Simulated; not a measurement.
The numbers below are computed, except where a source is named.
How relativity changes the ionisation of the uranium ion U+ ([Rn] 5f3 7s2) to U2+ ([Rn] 5f4). Spin-unpolarised spherical Kohn-Sham, PBE, point nucleus unless stated (finite: rms radius 5.8571 fm), a radial shooting solver on a logarithmic mesh with Libxc functionals. A level marked "c x" has the speed of light scaled by that factor and shares open shells by 2j + 1; other Dirac levels either fill j = l - 1/2 first or share by 2j + 1.

| level | E(U+) (hartree) | E(U2+) (hartree) | IE (eV) | HOMO | <r> HOMO (bohr) |
|---|---|---|---|---|---|
| non-rel. | -25668.1527 | -25668.0337 | 3.238 | 7s | 4.143 |
| scalar-rel. | -27978.8642 | -27978.4200 | 12.087 | 7s | 3.690 |
| scalar-rel., finite nucleus | -27961.1959 | -27960.7530 | 12.051 | 7s | 3.693 |
| Dirac, 2j+1 shares | -28082.6738 | -28082.2230 | 12.265 | 7s1/2 | 3.695 |
| Dirac, low j first | -28082.7269 | -28082.2875 | 11.958 | 7s1/2 | 3.700 |
| Dirac, 2j+1 shares, finite nucleus | -28064.6578 | -28064.2084 | 12.228 | 7s1/2 | 3.699 |
| Dirac, c x 1.25 | -27058.7196 | -27058.3975 | 8.765 | 7s1/2 | 3.882 |
| Dirac, c x 1.5 | -26586.8032 | -26586.5457 | 7.005 | 7s1/2 | 3.970 |

NIST Atomic Spectra Database: 11.6 eV (measured). The relativistic part of the total energy of U+ is -2397 hartree (Dirac, 2j+1 shares, finite nucleus), 9.3 % of the non-relativistic value. Spin polarisation and multiplet splitting of open shells are left out at every level.

Beside tabulated values, note that relativity, absent from the non-relativistic runs, is large for the heavy elements, and spin-unpolarised runs miss the spin-polarisation part of the exchange energy of open shells, and scalar-relativistic runs lack spin-orbit coupling.

Time and hardware: 16 timed runs behind this needed 0.2 to 0.31 s of wall time each (median 0.29 s), on one thread (processor not recorded).
